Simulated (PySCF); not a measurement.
## Computed properties of B(Cl)2(Me)(OH2) (CH₅BCl₂O), SMILES ClB(Cl)C.O (of its parts, which are bonded in the computed structure), neutral, multiplicity 1

B(Cl)2(Me)(OH2) (CH5BCl2O), SMILES CB(Cl)Cl.O (of its parts, which are bonded in the computed structure), neutral, multiplicity 1. Geometry optimised at B3LYP-D3(BJ)/def2-SVP. The structure was generated by enumeration; whether it is a known compound was not checked. One conformer was computed; it need not be the lowest. All values are computed for the isolated molecule unless a solvent is named; none is compared with measurement here.

**Structure.** The optimised structure has Cs symmetry. All 24 harmonic modes at B3LYP-D3(BJ)/def2-SVP (PySCF) are real, so it is a minimum.

**Vibrations.** The strongest infrared lines (harmonic, unscaled, degenerate partners summed) lie at 726 cm⁻¹ (320 km/mol, H 78 %, O 15 %), 1020 cm⁻¹ (194 km/mol, H 46 %, B 40 %, C 11 %), 3743 cm⁻¹ (182 km/mol, H 93 %). The softest mode is at 190 cm⁻¹ and the zero-point energy is 43.4 kcal/mol.

**Electronic structure.** r2SCAN/def2-TZVP (PySCF) places the frontier levels at -7.27 and -0.44 eV, a gap of 6.83 eV, and gives a dipole moment of 3.76 D and a mean polarisability of 58.5 bohr³. PBE/def2-TZVP (PySCF) at the same geometry gives -6.93 and -1.07 eV, so its gap is 0.97 eV narrower. An orbital gap is neither the optical nor the fundamental gap.

**Excitations.** TDDFT-PBE0/def2-SVPD (PySCF) has S1 at 6.67 eV (186 nm, f = 0.006, weak); the most intense of the 10 singlets computed lies at 7.55 eV (f = 0.11). T1 (TDA) is at 6.60 eV. TDDFT-PBE/def2-SVPD (PySCF) puts S1 at 5.63 eV. No vertical singlet excitation falls in the visible range (under 3.1 eV).

**NMR.** GIAO shifts at HF/pcSseg-1 (PySCF) (non-relativistic, atoms alike by connectivity averaged): ¹³C at 14.3 ppm against TMS; ¹H from 1.0 to 5.1 ppm against TMS; ¹¹B at 7.6 ppm against BF3. Without spin–orbit terms, shifts of atoms bonded to Cl or Br come out too high.
